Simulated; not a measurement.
**One elementary step**

Start structure (GaHBrCl, singlet), relaxed at PBE0-D4/def2-TZVP:

```
4
angstrom
Ga 1.5270 0.3463 -0.8895
Br -0.6467 -0.4550 -1.6580
H -0.7681 -0.1296 0.7431
Cl -0.1122 0.2381 1.8044
```

The step: GaBr + HCl → GaCl + HBr; bonds formed: Ga1–Cl4, Br2–H3; bonds broken: Ga1–Br2, H3–Cl4. Computed with an electronic-structure code (basis: def2-TZVPP and def2-QZVPP); correlated methods freeze the cores. Filled d shells of the heavier atoms are correlated. The def2 sets are not built for correlating such inner shells, so the correlated values are less sure here. Extrapolation: Hartree–Fock as exp(−7.88 √X), correlation as X^−2.97. Energies below are by CCSD(T) at an estimated basis limit (MP2 extrapolated from triple and quadruple zeta, plus CCSD(T) − MP2 in triple zeta).

(1) What are the electronic barrier and the energy of the step, from the start structure to the end structure? (An estimate is asked for; the value comes from the calculation.)

No T1 diagnostic of these runs exceeds 0.011.

Results:

(1) By the calculation: Barrier 8.03 kcal/mol; step energy 2.71 kcal/mol (uphill); reverse barrier, their difference, 5.32 kcal/mol. Barrier and step energy count from the start structure, the reverse barrier from the end structure.

The saddle point: One imaginary mode of 192i cm⁻¹.
```tsv
pair	start (Å)	saddle (Å)	end (Å)
Ga1–Cl4	3.16	2.47	2.27
Br2–H3	2.43	1.63	1.44
Ga1–Br2	2.44	2.79	3.34
H3–Cl4	1.30	1.64	2.32
```

Zero-point energy (harmonic, PBE0-D4): ZPE is 5.52 kcal/mol at the start and 4.07 kcal/mol at the saddle, so the barrier goes from 8.03 to 6.58 kcal/mol.

For scale, one of the runs: CCSD(T)/def2-TZVPP, 152 basis functions, launched by `dft run in.yaml --threads 2 --pin off --events-out ev --progress --plain --max-ram 4352MiB`. Hardware: 2 CPU threads of an Intel Xeon Platinum 8375C, shared host. Wall time 36 s; peak host memory 0.98 GiB.
